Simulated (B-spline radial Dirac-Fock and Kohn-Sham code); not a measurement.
## Electron momentum distribution of Am⁶⁺: Compton profiles

System: americium as Am⁶⁺, configuration 1s2 2s2 2p6 3s2 3p6 3d10 4s2 4p6 4d10 4f14 5s2 5p6 5d10 5f3 6s2 6p6.

Input file task.json (cfg lists n, l and occupation; rrms is the nuclear radius in fm):

```json
{"items": [{
  "Z": 95,
  "q": 6,
  "cfg": [[1, 0, 2], [2, 0, 2], [2, 1, 6], [3, 0, 2], [3, 1, 6], [3, 2, 10], [4, 0, 2], [4, 1, 6], [4, 2, 10], [4, 3, 14], [5, 0, 2], [5, 1, 6], [5, 2, 10], [5, 3, 3], [6, 0, 2], [6, 1, 6]],
  "A": 243,
  "rrms": 5.9048,
  "do": ["scatter"],
  "s": [0.0, 0.03, 0.04, 0.05, 0.07, 0.09, 0.11, 0.14, 0.18, 0.23, 0.29, 0.37, 0.47, 0.59, 0.75, 0.95, 1.21, 1.54, 1.96, 2.49, 3.16, 4.01, 5.09],
  "pz": [0, 0.1, 0.14, 0.2, 0.29, 0.41, 0.58, 0.82, 1.2, 1.7, 2.4, 3.4, 4.8, 6.8, 9.6, 14.0, 19.0, 28.0, 39.0, 56.0, 79.0],
  "hv_scatter": [1000, 2000, 10000, 17479.3, 30000, 50000, 100000, 200000]
}]}
```

Command: `python xray_run.py task.json out`

These are calculated numbers from a radial atomic solver; the model is the impulse approximation on configuration-average Dirac-Fock orbitals. pz is in atomic units of momentum; subshell profiles are per electron, for a selection of subshells; open shells are spread over both j values by their weights.

```csv
pz,J total,J 4f5/2,J 4f7/2,J 5s1/2,J 6p3/2
0,8.712,0.0444,0.0450,0.220,0.355
0.14,8.687,0.0444,0.0450,0.219,0.355
0.2,8.660,0.0444,0.0450,0.218,0.354
0.29,8.601,0.0444,0.0450,0.215,0.353
0.41,8.483,0.0444,0.0450,0.210,0.348
0.58,8.234,0.0444,0.0450,0.201,0.332
0.82,7.731,0.0444,0.0450,0.184,0.286
1.2,6.762,0.0444,0.0450,0.150,0.176
1.7,5.699,0.0444,0.0450,0.103,0.0621
2.4,4.773,0.0443,0.0450,0.0534,0.0245
3.4,3.625,0.0442,0.0448,0.0263,0.0195
4.8,2.536,0.0430,0.0436,0.0238,0.00469
6.8,1.871,0.0379,0.0381,0.0119,0.00247
9.6,1.214,0.0257,0.0255,0.00324,0.000938
14,0.6397,0.0102,0.00981,0.00227,0.000260
19,0.3606,0.00296,0.00279,0.000517,0.000165
28,0.1556,0.000325,0.000294,0.000279,2.24e-05
39,0.06848,2.91e-05,2.50e-05,9.61e-05,1.71e-05
56,0.02566,1.34e-06,1.06e-06,1.13e-05,7.48e-06
79,0.009923,< 1e-6,< 1e-6,8.69e-06,1.62e-06
```

J(0) = 8.712. The 6p3/2 subshell gives the largest part, 16 %.

Mean momentum ⟨p⟩ by subshell (a.u.): 1s1/2 119, 2s1/2 42.1, 2p1/2 54.4, 2p3/2 42.9, 3s1/2 20.7, 3p1/2 24.7, 3p3/2 21.2, 3d3/2 25.5, 3d5/2 24.5, 4s1/2 11.1, 4p1/2 12.5, 4p3/2 11.1, 4d3/2 12.5, 4d5/2 12.1, 4f5/2 13.3, 4f7/2 13.1, 5s1/2 5.65, 5p1/2 6.09, 5p3/2 5.44, 5d3/2 5.57, 5d5/2 5.38, 5f5/2 4.64, 5f7/2 4.56, 6s1/2 2.62, 6p1/2 2.73, 6p3/2 2.42.
